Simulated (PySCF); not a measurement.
Core binding energy against partial charge

C3H10PSi (charge +1).
Numbering: `[CH3:1][P@@H+:2]1[CH2:3][C@@H:4]1[SiH3:5]`

Geometry (GFN2-xTB, Å), atoms numbered from 1 in this order:
```
atom  x, y, z in Å
C1    -1.879    0.396    0.851
P2    -1.036   -0.245   -0.615
C3     0.235   -1.492   -0.435
C4     0.734   -0.100   -0.872
Si5    1.881    0.954    0.278
H6    -2.749   -0.223    1.077
H7    -2.205    1.422    0.676
H8    -1.186    0.374    1.692
H9    -1.830   -0.400   -1.726
H10    0.471   -1.798    0.577
H11    0.288   -2.304   -1.150
H12    1.001   -0.039   -1.923
H13    1.534    2.342   -0.008
H14    3.232    0.555   -0.082
H15    1.505    0.564    1.639
```

Binding energies: delta-SCF UKS SCAN, pcX-2 on the ionised atom, pcseg-1 elsewhere, spin-free X2C in PySCF 2.14.0. Charges: PBE0/pcSseg-1 ground-state density, for the ionised atom.

```json
{"atom": "C4", "environment": "sp3 carbon bound to silicon", "C 1s (eV)": "295.68", "Mulliken (e)": "-0.646", "IAO (e)": "-0.546", "Hirshfeld (e)": "-0.115", "ESP (e)": "-0.269"}
{"atom": "C3", "environment": "sp3 carbon bound to phosphorus", "C 1s (eV)": "296.04", "Mulliken (e)": "-0.290", "IAO (e)": "-0.426", "Hirshfeld (e)": "-0.070", "ESP (e)": "-0.351"}
{"atom": "C1", "environment": "sp3 carbon bound to phosphorus", "C 1s (eV)": "296.26", "Mulliken (e)": "-0.472", "IAO (e)": "-0.623", "Hirshfeld (e)": "-0.102", "ESP (e)": "-0.388"}
```

Problem. How well does each charge scheme correlate with the binding energies over these sites?

Solution. Mulliken: r = 0.61, slope 1.0 eV per e; Hirshfeld: r = 0.42, slope 5.2 eV per e; IAO: r = -0.25, slope -0.7 eV per e; ESP: r = -1.00, slope -4.8 eV per e. Mulliken charges have the highest r, on only 3 points.

Problem. The point-charge model writes a binding energy as kq + V + constant, with V the potential of the other atoms' charges at the site. What does it give with the IAO charges?

Solution. V = Σ 14.40 eV Å × q/r over all other atoms: +12.09 eV at C4, +10.99 eV at C3, +15.35 eV at C1. Fitting binding energy − V to q gives k = 20.3 eV per e and leaves an rms residual of 0.50 eV, against 0.23 eV for the fit on q alone. The model has no term for differences in relaxation between sites.

The species carries charge +1, so core ionisation leaves charge +2. Geometry: GFN2-xTB; no solvent, vibrations or thermal averaging.

Time and hardware: of two timed runs behind this (inputs of 15 atoms), the shorter took 14 s of wall time and the longer 3 min, on one thread (processor not recorded). Among them: PBE0/pcSseg-1 NMR shielding, 14 s.
